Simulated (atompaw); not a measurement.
Pseudopotential generation for samarium: PAW (atompaw), PBE, scalar-relativistic.

Sm (Z = 62), PAW, made with atompaw 4.2.0.5 (PBE, scalar-relativistic). Core [Kr] 4d10 4f6, reference 5s2 5p6 5d0 6s2 6p0. Waves: 5s (bound): rc 2.55 bohr; 6s (bound): rc 2.95 bohr; 5p (bound): rc 2.95 bohr; 6p (bound, empty): rc 2.95 bohr; 5d (bound, empty): rc 2.25 bohr; 5d channel at 1.55 Ry: rc 2.95 bohr. Local part: bessel scheme, radius 1.48 bohr. Core correction: smooth core density matched at 1.55 bohr. Augmentation charge: sinc compensation charge, radius 2.90 bohr; PAW radius 2.95 bohr; waves and projectors: custom polynom gramschmidtortho.

All-electron outer shells of the reference configuration (PBE, scalar-relativistic, ld1.x):

```
shell  level (eV)  outermost node (bohr)  outermost maximum (bohr)
   4d     -128.80                   0.28                      0.59
   5s      -43.27                   0.69                      1.27
   5p      -23.23                   0.73                      1.43
   6s       -3.58                   1.70                      3.66
   4f       -2.47                      –                      0.61
   5d       -1.68                   0.84                      2.17
   6p       -1.21                   2.06                      4.94
```

(1) Estimate the cutoffs (Ry, on a coarse ladder) from which the occupation-weighted sum of valence levels, in a spherical-Bessel basis at the reference potential, stays within 10 and 1 mRy of its value at 400 Ry.

(2) What does a ghost test show?

(3) Is the overlap operator S = 1 + Σ q|β⟩⟨β| positive definite (Bessel basis up to 400 Ry)?

Results:

(1) 10 Ry and 18 Ry.

(2) No extra level below or beside the all-electron valence levels (s, p, d, f tested).

(3) Yes: its lowest eigenvalue is 0.65 (s channel).

Time and hardware: the atompaw run behind this took 19 s on one thread (processor not recorded).
